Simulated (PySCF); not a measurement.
Species: C₄H₁₂OSi₂.
Numbering: `[SiH3:1][O:2][SiH:3]1[CH2:4][CH2:5][CH2:6][CH2:7]1` (hydrogens: H8, H9, H10 on Si1; H11 on Si3; H12, H13 on C4; H14, H15 on C5; H16, H17 on C6; H18, H19 on C7)

Geometry (PBE0-D3(BJ)/def2-SVP, Å), atoms numbered from 1 in this order:
```xyz
19
C4H12OSi2 angstrom
Si     3.2885    0.1762    0.0106
O      1.6638    0.3717   -0.2256
Si     0.3378   -0.1318   -1.1033
C     -1.1374    0.9992   -0.7851
C     -2.2687    0.0260   -0.4126
C     -1.6722   -1.1506    0.3693
C     -0.4655   -1.6953   -0.4127
H      3.8171    1.3728    0.7256
H      3.5522   -1.0424    0.8356
H      3.9956    0.0293   -1.2995
H      0.7605   -0.2537   -2.5341
H     -1.4015    1.6714   -1.6149
H     -0.8758    1.6384    0.0764
H     -3.0703    0.5227    0.1581
H     -2.7393   -0.3617   -1.3339
H     -2.4286   -1.9284    0.5638
H     -1.3355   -0.7894    1.3574
H      0.2033   -2.3194    0.1993
H     -0.8077   -2.3214   -1.2559
```

ESP-fitted charges (e) from the PBE0/pcSseg-1 density (PySCF), one withheld:

| atom | bonded to | charge |
| --- | --- | --- |
| Si1 | O2 H8 H9 H10 | +0.5331 |
| O2 | Si1 Si3 | -0.4581 |
| Si3 | O2 C4 C7 H11 | +0.6129 |
| C4 | Si3 C5 H12 H13 | ? |
| C5 | C4 C6 H14 H15 | +0.0069 |
| C6 | C5 C7 H16 H17 | -0.0103 |
| C7 | C6 Si3 H18 H19 | -0.2778 |
| H8 | Si1 | -0.1063 |
| H9 | Si1 | -0.1126 |
| H10 | Si1 | -0.1147 |
| H11 | Si3 | -0.1524 |
| H12 | C4 | +0.0663 |
| H13 | C4 | +0.0812 |
| H14 | C5 | +0.0090 |
| H15 | C5 | +0.0295 |
| H16 | C6 | +0.0097 |
| H17 | C6 | +0.0400 |
| H18 | C7 | +0.0692 |
| H19 | C7 | +0.0663 |

Question: What is the charge on C4?

Answer: The charges add up to the total charge, 0. The others sum to +0.2919, which leaves -0.2919 e for C4 (sp3 carbon bound to silicon); the computed value is -0.2920, the difference coming from rounding.

Question: Add each hydrogen's charge to the atom that carries it.

Answer: Si1 +0.1995, Si3 +0.4605, C4 -0.1445, C5 +0.0454, C6 +0.0394, C7 -0.1423. Atoms without hydrogen keep their charges.

Question: Across which bond do the charges differ most?

Answer: Si3–O2: +0.6129 on Si3 against -0.4581 on O2, a difference of 1.0710 e. The lower charge is on the more electronegative element of the two (Pauling values: O 3.44, Si 1.90).

Question: Take the bonds between elements whose Pauling electronegativities differ by more than 0.25. In how many does the more electronegative atom carry the lower charge?

Answer: In 16 of 16.

Question: How much positive and how much negative charge does this set hold in all?

Answer: +1.5241 e on 11 atoms and -1.5242 e on 8.

The ESP scheme fits charges at the nuclei, held to the total charge, to the electrostatic potential on points at 1.4 to 2.0 times the van der Waals radii. Geometry: PBE0-D3(BJ)/def2-SVP, one conformer, isolated molecule.

The PBE0/pcSseg-1 NMR shielding run behind this (19 atoms in its input) took 46 s of wall time on one thread of Arm Neoverse N1, with a peak memory of 1 GiB. The host was shared with other jobs, which can slow a run.
